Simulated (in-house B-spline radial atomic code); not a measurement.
Orbital energies and mean radii along the 92-electron series, configuration [Rn] 5f6. The effective charge is n√(-2ε), a non-relativistic measure. Computed with a radial B-spline atomic code at the basis-set limit: Dirac-Hartree-Fock, average of the configuration, finite nuclei.

For ions that NIST doesn't list, the configuration is carried over from the isoelectronic series.

```json
{"ion": "Fl22+", "Z": "114", "energy of 6p3/2 (Eh)": "-18.291", "mean radius of 6p3/2 (bohr)": "0.95214", "energy of 5d3/2 (Eh)": "-31.725", "mean radius of 5d3/2 (bohr)": "0.53757", "energy of 6p1/2 (Eh)": "-21.378", "mean radius of 6p1/2 (bohr)": "0.82763", "energy of 5d5/2 (Eh)": "-30.326", "mean radius of 5d5/2 (bohr)": "0.55831", "effective charge of 6p3/2": "36.29"}
{"ion": "Mc23+", "Z": "115", "energy of 6p3/2 (Eh)": "?", "mean radius of 6p3/2 (bohr)": "?", "energy of 5d3/2 (Eh)": "?", "mean radius of 5d3/2 (bohr)": "?", "energy of 6p1/2 (Eh)": "?", "mean radius of 6p1/2 (bohr)": "?", "energy of 5d5/2 (Eh)": "?", "mean radius of 5d5/2 (bohr)": "?", "effective charge of 6p3/2": "?"}
{"ion": "Lv24+", "Z": "116", "energy of 6p3/2 (Eh)": "?", "mean radius of 6p3/2 (bohr)": "?", "energy of 5d3/2 (Eh)": "?", "mean radius of 5d3/2 (bohr)": "?", "energy of 6p1/2 (Eh)": "?", "mean radius of 6p1/2 (bohr)": "?", "energy of 5d5/2 (Eh)": "?", "mean radius of 5d5/2 (bohr)": "?", "effective charge of 6p3/2": "?"}
{"ion": "Ts25+", "Z": "117", "energy of 6p3/2 (Eh)": "-21.969", "mean radius of 6p3/2 (bohr)": "0.89374", "energy of 5d3/2 (Eh)": "-37.363", "mean radius of 5d3/2 (bohr)": "0.51033", "energy of 6p1/2 (Eh)": "-25.867", "mean radius of 6p1/2 (bohr)": "0.77031", "energy of 5d5/2 (Eh)": "-35.708", "mean radius of 5d5/2 (bohr)": "0.5307", "effective charge of 6p3/2": "39.772"}
{"ion": "Og26+", "Z": "118", "energy of 6p3/2 (Eh)": "-23.258", "mean radius of 6p3/2 (bohr)": "0.87597", "energy of 5d3/2 (Eh)": "-39.333", "mean radius of 5d3/2 (bohr)": "0.50185", "energy of 6p1/2 (Eh)": "-27.463", "mean radius of 6p1/2 (bohr)": "0.75263", "energy of 5d5/2 (Eh)": "-37.586", "mean radius of 5d5/2 (bohr)": "0.52212", "effective charge of 6p3/2": "40.922"}
```

Question: Fill in the row of Mc23+.

Answer: energy of 6p3/2 (Eh): -19.486; mean radius of 6p3/2 (bohr): 0.93176; energy of 5d3/2 (Eh): -33.559; mean radius of 5d3/2 (bohr): 0.52817; energy of 6p1/2 (Eh): -22.826; mean radius of 6p1/2 (bohr): 0.80776; energy of 5d5/2 (Eh): -32.078; mean radius of 5d5/2 (bohr): 0.54878; effective charge of 6p3/2: 37.456.

Question: Fill in the row of Lv24+.

Answer: energy of 6p3/2 (Eh): -20.712; mean radius of 6p3/2 (bohr): 0.91232; energy of 5d3/2 (Eh): -35.438; mean radius of 5d3/2 (bohr): 0.5191; energy of 6p1/2 (Eh): -24.322; mean radius of 6p1/2 (bohr): 0.78867; energy of 5d5/2 (Eh): -33.872; mean radius of 5d5/2 (bohr): 0.53958; effective charge of 6p3/2: 38.617.

Question: How does the screening of 6p3/2 change?

Answer: Z less the effective charge goes from 77.71 at Z = 114 to 77.08 at Z = 118.

Cost: 5 timed runs behind this took 1.2 to 2.4 s of wall time each (median 1.5 s), on one thread (processor not recorded).
